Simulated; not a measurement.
Values are calculated unless marked as measured or tabulated.
The chlorine ion Cl3+, 14 electrons, occupied as [Ne] 3s1 3p3 (not the ground configuration).

Level of theory: Dirac Kohn-Sham, exchange-only LDA, spin-unpolarised, spherical densities, finite nucleus; open shells fill j = l - 1/2 first; Fermi nuclear charge, rms radius 3.3654 fm (a radial shooting solver on a logarithmic mesh with Libxc functionals).

Energy parts (eV):
total: -12397.307
kinetic: 12477.293
electron-nucleus: -29065.955
Hartree: 4850.539
exchange: -659.184

Orbitals (lengths in bohr, moments of r in powers of bohr; <r^-3> diverges for s and p1/2; r(max) is where P^2 peaks):
orbital  occ.  eigenvalue (eV)   r(max)   <r^-3>      <r>   <1/r>
1s1/2       2        -2786.340  0.05962        -  0.09121   16.63
2s1/2       2        -295.3854   0.3626        -   0.4450   3.307
2p1/2       2        -236.5529   0.2998        -   0.4050   3.227
2p3/2       4        -234.8519   0.3016    101.6   0.4073   3.202
3s1/2       1         -57.8006    1.224        -    1.396  0.9979
3p1/2       2         -44.3063    1.301        -    1.514  0.8997
3p3/2       1         -44.1179    1.306    11.31    1.519  0.8956
3d3/2       0         -25.2174    1.458   0.7261    1.824  0.6778
3d5/2       0         -25.2058    1.459   0.7231    1.825  0.6773
4s1/2       0         -19.7634    3.089        -    3.300  0.4159
4p1/2       0         -16.0386    3.467        -    3.706  0.3712
4p3/2       0         -15.9955    3.477    2.582    3.715  0.3701
4f5/2       0          -8.5917    4.266  0.02185    4.948  0.2337
4f7/2       0          -8.5914    4.266  0.02184    4.949  0.2336

The highest occupied level is 3p3/2 at -44.118 eV. The electron density at the nucleus is 3555 e/bohr^3.

Time and hardware: the calculation behind this took 0.07 s of wall time on one thread of Arm Neoverse V2. The host was shared with other jobs, which can slow a run.
